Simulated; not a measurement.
Reactions of CH5ClN2Si, SMILES `C=N[SiH](N)Cl`.

Program: an electronic-structure code. Geometries: PBE0-D4/def2-TZVP. ΔE: electronic, gas phase. CCSD(T)/CBS adds triple-zeta CCSD(T) − MP2 to the extrapolated MP2 energy (def2 sets, frozen cores). Elements past krypton have def2 core potentials. For Hf outer-core shells are correlated without core-valence functions, which leaves a few kJ/mol of doubt a bond. One conformer a species, not always the lowest.

Problem. Order these by ΔE at CCSD(T)/CBS, lowest first. (An estimate is asked.)
A. `C=N[SiH](N)Cl` + `CC[N](CC)[Hf]([OH])([Cl])[N](C)C` → `C=N[SiH](N)O` + `CC[N](CC)[Hf]([Cl])([Cl])[N](C)C`
B. `C=N[SiH](N)Cl` + `BC[SiH2]F` → `BC[SiH](N)Cl` + `C=N[SiH2]F`
C. `C=N[SiH](N)Cl` + `OC([SiH3])N[SiH3]` → `C=N[SiH]([SiH3])Cl` + `NC(O)N[SiH3]`

Solution. A (-0.47 eV), B (-0.04 eV), C (+0.79 eV).

Largest T1 diagnostic: 0.014, for `CC[N](CC)[Hf]([OH])([Cl])[N](C)C`.

Wall times of runs on species here: PBE0-D4/def2-TZVP vibrational analysis (4 runs), 81 s to 3.2 min each. They ran on 2 to 4 threads of Arm Neoverse V2 (where recorded). Some shared hosts; development build.
